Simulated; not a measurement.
Be II, configuration [He] 2s1 (the NIST ground configuration).

Calculated with a radial shooting solver on a logarithmic mesh with Libxc functionals: scalar-relativistic Kohn-Sham, SCAN, spin-unpolarised, spherical densities, finite nucleus; meta-GGA in the generalised Kohn-Sham scheme; Fermi nuclear charge, rms radius 2.519 fm; without spin polarisation the odd electron is poorly described.

Energy parts (eV):
total: -389.107
kinetic: 387.868
electron-nucleus: -866.534
Hartree: 158.067
exchange-correlation: -68.508

Orbitals (lengths in bohr, moments of r in powers of bohr; <r^-3> diverges for s and p1/2; r(90%) holds 90 % of the orbital's charge):
orbital  occ.  eigenvalue (eV)  r(90%)  <r^-3>     <r>   <r^4>
1s          2        -120.2081   0.751       -  0.4173  0.1507
2s          1         -13.6526    3.59       -   2.320   68.91

The highest occupied level is 2s at -13.653 eV. For comparison, the ionisation energy in NIST's Atomic Spectra Database is 18.211 eV (measured). In exact Kohn-Sham theory the highest level is minus the ionisation energy, but local and semilocal functionals leave it too shallow, through self-interaction and a potential that decays too fast; potentials with the right tail come closer.

Empty levels of this run are not shown, since the potential may be unsettled where no density lies.

The calculation behind this took 0.39 s on one thread (processor not recorded).
